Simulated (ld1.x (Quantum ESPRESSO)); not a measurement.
# PBE ultrasoft dataset for Tb (Z = 65), scalar-relativistic all-electron reference.

ld1.x (Quantum ESPRESSO) 7.5 was run on this input:

```
&input
   title='Tb', zed=65., rel=1, dft='PBE', iswitch=3,
   config='[Xe] 4f9 5d0 6s2 6p0',
   nld=4, rlderiv=3.30, eminld=-5.0, emaxld=5.0, deld=0.02
 /
 &inputp
   pseudotype=3, tm=.true., lloc=-1, rcloc=0.75,
   nlcc=.true.,
   file_pseudopw='Tb.UPF', file_wfcaegen='ae.wfc', file_wfcncgen='nc.wfc', file_beta='beta', file_chi='chi', file_wfcusgen='us.wfc'
 /
8
5S  1  0   2.00   0.00  2.35  2.50  0.0
6S  2  0   2.00   0.00  2.35  2.50  0.0
5P  2  1   6.00   0.00  2.15  2.55  0.0
6P  3  1   0.00   0.00  2.15  2.55  0.0
5D  3  2   0.00   0.00  2.35  3.05  0.0
5D  3  2   0.00   0.95  2.35  3.05  0.0
4F  4  3   9.00   0.00  0.60  0.80  0.0
4F  4  3   0.00   1.75  0.60  0.80  0.0
 &test
   configts(1)='4f9 5s2 5p6 5d0 6s2 6p0'
 /
```

Command:

```bash
ld1.x < Tb.in > Tb.out
```

The program printed (shortened: banner, matrices, multipoles, cross overlaps and the repeated all-electron block are left out):

```
Program LD1 v.7.5
     --------------------------- All-electron run ----------------------------

     Tb
     scalar relativistic calculation

     atomic number is 65.00
     dft =PBE   lsd =0 sic =0 latt =0  beta=0.20 tr2=1.0E-14
     Exchange-correlation= PBE
                           (   1   4   3   4   0   0   0)
     mesh =1263 r(mesh) =  99.54529 a.u. xmin = -7.00 dx = 0.01250
     1 Ry =  13.60569312 eV, c = 137.03599908

     n l     nl                  e(Ry)          e(Ha)          e(eV)
     1 0     1S 1( 2.00)     -3811.8057     -1905.9029    -51862.2592
     2 0     2S 1( 2.00)      -631.8709      -315.9354     -8597.0414
     2 1     2P 1( 6.00)      -561.4285      -280.7143     -7638.6239
     3 0     3S 1( 2.00)      -140.1452       -70.0726     -1906.7726
     3 1     3P 1( 6.00)      -118.4253       -59.2126     -1611.2582
     4 0     4S 1( 2.00)       -27.7556       -13.8778      -377.6348
     4 1     4P 1( 6.00)       -20.6065       -10.3033      -280.3658
     3 2     3D 1(10.00)       -90.1443       -45.0722     -1226.4764
     5 0     5S 1( 2.00)        -3.4900        -1.7450       -47.4834
     5 1     5P 1( 6.00)        -1.8249        -0.9125       -24.8292
     4 2     4D 1(10.00)       -10.7983        -5.3992      -146.9188
     4 3     4F 1( 9.00)        -0.2226        -0.1113        -3.0293
     5 2     5D 1( 0.00)        -0.0956        -0.0478        -1.3001
     6 0     6S 1( 2.00)        -0.2723        -0.1361        -3.7045
     6 1     6P 1( 0.00)        -0.0861        -0.0431        -1.1719

     final scf error:  8.7E-15 reached in  29 iterations

     Etot =  -23417.890058 Ry,  -11708.945029 Ha, -318616.625721 eV

     Ekin =   25206.987023 Ry,   12603.493512 Ha,  342958.529993 eV
     Encl =  -57232.422066 Ry,  -28616.211033 Ha, -778686.771317 eV
     Eh   =    9119.289929 Ry,    4559.644965 Ha,  124074.260276 eV
     Exc  =    -511.744945 Ry,    -255.872472 Ha,   -6962.644673 eV

     normalization and overlap integrals

     s(1S/1S) =  1.000000  <r> =   0.0215  <r2> =    0.0006  r(max) =   0.0136
     s(2S/2S) =  1.000000  <r> =   0.0915  <r2> =    0.0099  r(max) =   0.0772
     s(2P/2P) =  1.000000  <r> =   0.0809  <r2> =    0.0080  r(max) =   0.0632
     s(3S/3S) =  1.000000  <r> =   0.2393  <r2> =    0.0655  r(max) =   0.2205
     s(3P/3P) =  1.000000  <r> =   0.2381  <r2> =    0.0657  r(max) =   0.2150
     s(4S/4S) =  1.000000  <r> =   0.5414  <r2> =    0.3309  r(max) =   0.5031
     s(4P/4P) =  1.000000  <r> =   0.5736  <r2> =    0.3743  r(max) =   0.5289
     s(3D/3D) =  1.000000  <r> =   0.2165  <r2> =    0.0551  r(max) =   0.1761
     s(5S/5S) =  1.000000  <r> =   1.3267  <r2> =    1.9829  r(max) =   1.1772
     s(5P/5P) =  1.000000  <r> =   1.5733  <r2> =    2.8232  r(max) =   1.3507
     s(4D/4D) =  1.000000  <r> =   0.6238  <r2> =    0.4517  r(max) =   0.5491
     s(4F/4F) =  1.000000  <r> =   0.9101  <r2> =    1.1651  r(max) =   0.5561
     s(5D/5D) =  1.000000  <r> =   3.4626  <r2> =   15.4701  r(max) =   2.1183
     s(6S/6S) =  1.000000  <r> =   4.1636  <r2> =   19.7612  r(max) =   3.5364
     s(6P/6P) =  1.000000  <r> =   5.9742  <r2> =   41.2636  r(max) =   4.8337

     ------------------------ End of All-electron run ------------------------

     --------------------- Generating US pseudopotential ---------------------

      Generating local potential from pseudized AE potential:
      Matching radius rcloc =   0.7500

      Local pseudo, rcloc= 0.741 Estimated cut-off energy=    44.98 Ry

      Computing core charge for nlcc:

       r > 0.79 : true rho core
       r < 0.79 : rho core = a sin(br)/r    a=  46.22  b=   3.33

      Integrated core pseudo-charge :  14.76

      Wfc   5S  rcut= 2.341  Using Troullier-Martins method
      Wfc-us  5S rcutus= 2.523  Estimated cut-off energy=     9.01 Ry

      Wfc   6S  rcut= 2.341  Using Troullier-Martins method
      Wfc-us  6S rcutus= 2.523  Estimated cut-off energy=    18.36 Ry

      Wfc   5P  rcut= 2.172  Using Troullier-Martins method
      Wfc-us  5P rcutus= 2.523  Estimated cut-off energy=    13.41 Ry

      Wfc   6P  rcut= 2.172  Using Troullier-Martins method
      Wfc-us  6P rcutus= 2.523  Estimated cut-off energy=    24.80 Ry

      Wfc   5D  rcut= 2.341  Using Troullier-Martins method
      Wfc-us  5D rcutus= 3.082  Estimated cut-off energy=    11.91 Ry

      Wfc   5D  rcut= 2.341  Using Troullier-Martins method
      Wfc-us  5D rcutus= 3.082  Estimated cut-off energy=    20.88 Ry

      Wfc   4F  rcut= 0.607  Using Troullier-Martins method
      Wfc-us  4F rcutus= 0.799  Estimated cut-off energy=   243.06 Ry

      Wfc   4F  rcut= 0.607  Using Troullier-Martins method
      Wfc-us  4F rcutus= 0.799  Estimated cut-off energy=   251.30 Ry

     ------------------- End of pseudopotential generation -------------------

     Computing logarithmic derivative in   3.30152

       Warning: n=3, l=2 expected 0 nodes, found 1
       Setting wfc to zero for this iteration
       (This warning will only be printed once per wavefunction)

       Zero norm: self consistency problem; state:  4 (l=  2, j=0.0)

       Warning: n=3, l=1 expected 1 nodes, found 2
       Setting wfc to zero for this iteration
       (This warning will only be printed once per wavefunction)

       Zero norm: self consistency problem; state:  6 (l=  1, j=0.0)
     Computing logarithmic derivative in   3.30152
     Computing the partial wave expansion
     R is outside the sphere for l=    0 j= 0.00
     R is outside the sphere for l=    0 j= 0.00
     R is outside the sphere for l=    1 j= 0.00
     R is outside the sphere for l=    1 j= 0.00
     R is outside the sphere for l=    2 j= 0.00
     R is outside the sphere for l=    2 j= 0.00
     R is outside the sphere for l=    3 j= 0.00
     R is outside the sphere for l=    3 j= 0.00

     ---------------------- Testing the pseudopotential ----------------------

     Tb
     scalar relativistic calculation

     atomic number is 65.00   valence charge is 19.00
     dft =PBE   lsd =0 sic =0 latt =0  beta=0.20 tr2=1.0E-14
     mesh =1263 r(mesh) =  99.54529 xmin = -7.00 dx = 0.01250

     n l     nl             e AE (Ry)        e PS (Ry)    De AE-PS (Ry)
     4 3     4F   1( 9.00)       -0.22265       -0.31244        0.08979  !
     1 0     5S   1( 2.00)       -3.48997       -3.57860        0.08864  !
     2 1     5P   1( 6.00)       -1.82491       -1.91090        0.08599  !
     3 2     5D   1( 0.00)       -0.09556       -0.09556        0.00000
     2 0     6S   1( 2.00)       -0.27228       -0.24822       -0.02406  !
     3 1     6P   1( 0.00)       -0.08613       -0.08613        0.00000

     eps = 9.0E-15  iter = 23

     Etot =  -23417.890058 Ry,  -11708.945029 Ha, -318616.625721 eV
     Etotps =  -301.100832 Ry,    -150.550416 Ha,   -4096.685515 eV

     Ekin =     213.970036 Ry,     106.985018 Ha,    2911.210642 eV
     Encl =    -797.193334 Ry,    -398.596667 Ha,  -10846.367865 eV
     Ehrt =     244.402306 Ry,     122.201153 Ha,    3325.262771 eV
     Ecxc =     -78.128605 Ry,     -39.064302 Ha,   -1062.993817 eV
     (Ecc =     -39.461271 Ry,     -19.730636 Ha,    -536.897948 eV)
     Epseu=     115.848766 Ry,      57.924383 Ha,    1576.202754 eV

     ---------------------- End of pseudopotential test ----------------------
```

A Bessel basis up to 400 Ry misses an occupied level by 0.09 Ry, so cutoffs and ghosts were not judged. Its overlap operator is not positive definite in a basis up to 400 Ry (lowest eigenvalue s -0.93, p -1.54, d -0.39), so the file is unfit for use: the generalised eigenproblem breaks down once the basis is large enough, and its test numbers describe a broken file. The potential misses its own reference levels by up to 1.2 eV, so it is not fit for use.

Generation and configuration tests took about 5.7 s on one core of a shared server CPU.
